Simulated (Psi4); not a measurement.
H$_{3}$S (SMILES [SH3+]), charge +1, singlet, geometry from GFN2-xTB.

Here is a job for Psi4.
```
memory 2 GB

molecule {
1 1
S     0.10558214   -0.00190789    0.04613646
H    -0.31822157    0.99705449   -0.76565970
H    -0.35082551   -0.98045104   -0.77282250
H    -1.02026722    0.01392277    0.80029891
}

set {
  basis def2-sv(p)
}

energy('tpss')
print_variables()
```

What does this run give for the total energy, number of basis functions, nuclear repulsion energy?


| Property | Result |
|---|---|
| total energy | -399.554372 Ha |
| number of basis functions | 24 |
| nuclear repulsion energy | 19.5458 Eh |
